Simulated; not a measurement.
`C[BH][ZnH]` + `O=[C](O)[GaH2]` → `C[BH][Zn][OH]` + `O=[CH][GaH2]` at 500 K and 1 bar (redistribution).

Gas-phase electronic energies from the program, PBE0-D4/def2-TZVP geometries. CCSD(T)/CBS adds triple-zeta CCSD(T) − MP2 to the extrapolated MP2 energy (def2 sets, frozen cores). For Ga outer-core shells are correlated without core-valence functions, which leaves a few kJ/mol of doubt a bond. Scalar relativity is left out up to krypton. One conformer a species, not always the lowest.

| species | CCSD(T)/CBS energy (Eh) | H − E (kJ/mol) | S (J/(mol·K)) |
| --- | --- | --- | --- |
| `C[BH][ZnH]` | -1844.18606 | 176.9 | 352.8 |
| `O=[C](O)[GaH2]` | -2114.12453 | 133.1 | 370.3 |
| `C[BH][Zn][OH]` | -1919.40762 | 203.7 | 403.6 |
| `O=[CH][GaH2]` | -2038.90941 | 111.2 | 342.1 |

H − E and S are ideal-gas, rigid-rotor, harmonic terms from PBE0-D4/def2-TZVP, for one conformer and one mirror image of each species. 1 Eh = 2625.50 kJ/mol, R = 8.31446 J/(mol·K).

By hand: ΔE, ΔH, ΔS and ΔG.

ΔE = (-1919.40762) + (-2038.90941) − (-1844.18606) − (-2114.12453) = -0.00644 Eh = -16.9 kJ/mol. Δ(H − E) = 203.7 + 111.2 − 176.9 − 133.1 = 4.9, so ΔH = -12.0 kJ/mol. ΔS = 403.6 + 342.1 − 352.8 − 370.3 = 22.6 J/(mol·K). ΔG = -12.0 − 500 × (22.6)/1000 = -23.3 kJ/mol.

By hand: the equilibrium constant, and the temperature at which ΔG would vanish if ΔH and ΔS stayed fixed.

log₁₀ K = −ΔG/(RT ln 10) = 2.4. ΔH and −TΔS have one sign here, so there is no such temperature.

TΔS isn't small against ΔH here. A doubt of 5 kJ/mol in ΔE shifts log₁₀ K by 0.5 here. Other conformers and mirror images would add mixing entropy, several J/(mol·K) or more a flexible species. These are equilibria of isolated gas molecules and say nothing of rates. Largest T1 diagnostic: 0.017 (customary marks: 0.02 for closed shells, 0.045 for open ones).

Wall-clock times of runs on species here (6 to 9 atoms): PBE0-D4/def2-TZVP relaxation (4 runs), 25 s to 2 min each; PBE0-D4/def2-TZVP vibrational analysis (4 runs), 58 s to 2.7 min each. They ran on 2 to 4 threads of various Arm Neoverse and Intel Xeon processors. The hosts were shared, so the times are rough. The program was a development build.
